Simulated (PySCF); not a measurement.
Excitations are Tamm–Dancoff values on a coarser integration grid. The basis has no diffuse functions, so Rydberg states are missing or too high.

H$_{6}$O$_{2}$Si$_{2}$, SMILES `[SiH2](O[SiH3])O` (H–O–Si–O torsion -72°, O–Si–O–Si torsion -69°) (charge 0, multiplicity 1)

Calculation: PBE-D3(BJ)/def2-TZVP // PBE0-D4/def2-TZVP run with PySCF.

The HOMO is -7.30 eV and the dipole moment is 0.229 e·Å. The HOMO–LUMO gap comes out as 6.56 eV and the LUMO is -0.74 eV. The S1 excitation (TDA) is 6.63 eV and the S1 oscillator strength comes out as 0.003. The T1 excitation (TDA) is 6.41 eV and the S1–T1 gap (TDA) is 0.22 eV. The total energy is -19940.16 eV and the cost comes out as around 11 core-minutes (rough).

```xyz
10

O      2.3039     0.8025     0.2189
Si     1.4684    -0.5618     0.5726
O      0.1899    -0.7794    -0.4153
Si    -1.2889    -0.2279    -0.8503
H      2.8292     0.8189    -0.5819
H      1.0045    -0.3768     1.9649
H      2.3228    -1.7625     0.4094
H     -1.9641     0.4116     0.3095
H     -2.0965    -1.3782    -1.3243
H     -1.1540     0.7651    -1.9464
```
